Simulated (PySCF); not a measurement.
Isomers of C6H4NO2 (doublet state), one GFN2-xTB conformer each. Single-point energies are computed at B3LYP/pcH-1 (PySCF, gas phase, no added dispersion term), electronic only. GFN2-xTB treats the open shell by occupation alone, and not every SCF solution was tested for stability.

Problem. Rank them by B3LYP/pcH-1 energy, lowest first (kJ/mol).
A. `[N:1]#[C:2][CH2:3][C:4]1=[C:5][O:6][C:7](=[O:8])[CH2:9]1` (doublet state) with C2–C3–C4–C5 -119°
B. `[N:1]#[C:2][CH:3][C:4]1=[CH:5][O:6][C:7](=[O:8])[CH2:9]1` (doublet state) with C2–C3–C4–C5 180°
C. `[N:1]#[C:2][CH2:3][C:4]1=[CH:5][O:6][C:7](=[O:8])[CH:9]1` (doublet state) with C2–C3–C4–C5 8°
D. `[CH2:1]=[C:2][c:3]1[cH:4][n:5][c:6]([CH:7]=[O:8])[o:9]1` (doublet state) with N5–C6–C7–O8 180°

Solution. B (0.0), C (1.8), D (151.6), A (179.3).

Neighbours under 21 kJ/mol apart (N#C[CH]C1=COC(=O)C1 and N#CCC1=COC(=O)[CH]1) can change places with a better method, another conformer or zero-point energy. GFN2-xTB itself gives, in the same order: 0.0, 2.8, 91.8, 167.3. Both levels put the same isomer lowest; measured from each level's own lowest isomer, the values differ by up to 59.8 kJ/mol (C=[C]c1cnc(C=O)o1: 91.8 against 151.6).

Timing: 4 timed runs behind this (inputs of 13 atoms) needed 58 to 69 s of wall time each, on one thread of Arm Neoverse V1 or Arm Neoverse V2. The hosts were shared, so the times are rough.
